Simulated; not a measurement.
K4+, 15 electrons, occupied as [Ne] 3s1.5 3p3 3d0.5 (fractional occupations, a model configuration).

Calculated with a radial shooting solver on a logarithmic mesh with Libxc functionals: scalar-relativistic Kohn-Sham, SCAN, spin-unpolarised, spherical densities, finite nucleus; meta-GGA in the generalised Kohn-Sham scheme; Fermi nuclear charge, rms radius 3.4349 fm.

Energy parts (hartree):
| part | energy |
|---|---|
| total | -596.08026 |
| kinetic | 599.79334 |
| electron-nucleus | -1384.77832 |
| Hartree | 220.54848 |
| exchange-correlation | -31.64376 |

Orbitals (lengths in bohr, moments of r in powers of bohr; <r^-3> diverges for s and p1/2; r(90%) holds 90 % of the orbital's charge):
\begin{tabular}{lrrrrrr}
orbital & occ. & eigenvalue (hartree) & <r^-3> & r(90%) & <1/r> & <r> \\ \hline
1s & 2 & -132.5860 & - & 0.145 & 18.71 & 0.08106 \\
2s & 2 & -15.60812 & - & 0.600 & 3.827 & 0.3851 \\
2p & 6 & -12.84405 & 156.5 & 0.575 & 3.717 & 0.3484 \\
3s & 1.5 & -3.35686 & - & 1.73 & 1.187 & 1.172 \\
3p & 3 & -2.65868 & 19.12 & 1.87 & 1.092 & 1.241 \\
3d & 0.5 & -1.63757 & 1.588 & 2.19 & 0.8891 & 1.383 \\
\end{tabular}

The highest occupied level is 3d at -44.560 eV. The density falls to 0.001 e/bohr^3 at r = 2.79 bohr. Summed over all electrons, <r^2> = 10.11 bohr^2, which gives a Langevin (diamagnetic) susceptibility term of -8 x 10^-6 cm^3/mol. The electron density at the nucleus is 5203 e/bohr^3 (large components only).

Run time: the run behind this took 0.06 s of wall time on one thread (processor not recorded).
